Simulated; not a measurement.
C3H12AsGa⁺, that is Ga(AsMe3)H3 with one electron fewer. Charge 1, multiplicity 2. Geometry r2SCAN-D4/def2-SVP; atoms count from 1.

```xyz
17

Ga    1.563   -1.442    1.594
As   -0.038    0.019   -0.030
C    -0.768   -0.991   -1.497
C    -1.492    0.851    0.917
C     1.035    1.450   -0.805
H    -1.286   -0.295   -2.176
H    -1.478   -1.737   -1.114
H     0.045   -1.496   -2.037
H    -2.192    0.080    1.268
H    -1.099    1.414    1.776
H    -2.008    1.540    0.229
H     1.436    2.087   -0.004
H     1.856    1.018   -1.394
H     0.367    2.036   -1.458
H     2.441   -2.267    0.635
H    -0.069   -1.680    1.229
H     1.686   -0.586    2.867
```

Problem. Estimate the Mulliken populations from the PBE0/def2-TZVP orbitals of the program.

Solution. 
| atom | charge (e) | spin (α − β) |
| --- | --- | --- |
| Ga1 | 0.28 | 0.21 |
| As2 | 0.18 | 0.35 |
| C3 | -0.40 | 0.00 |
| C4 | -0.40 | 0.00 |
| C5 | -0.41 | 0.10 |
| H6 | 0.19 | 0.01 |
| H7 | 0.19 | 0.00 |
| H8 | 0.19 | 0.00 |
| H9 | 0.19 | 0.00 |
| H10 | 0.19 | 0.00 |
| H11 | 0.19 | 0.01 |
| H12 | 0.19 | 0.00 |
| H13 | 0.19 | 0.00 |
| H14 | 0.19 | 0.03 |
| H15 | 0.01 | -0.01 |
| H16 | 0.04 | 0.32 |
| H17 | 0.01 | -0.01 |
Mulliken values depend strongly on the basis.

Problem. Where does the spin sit?

Solution. Summed by element: Ga 0.21, As 0.35, C 0.10, H 0.33, of 1 unpaired in all. Largest on single atoms: As2 0.35, H16 0.32, Ga1 0.21.

Problem. And the Mayer bond orders between heavy atoms (over 0.3)?

Solution. Ga1–As2 0.45 (2.71 Å); As2–C3 1.01 (1.92 Å); As2–C4 1.01 (1.92 Å); As2–C5 0.96 (1.95 Å).
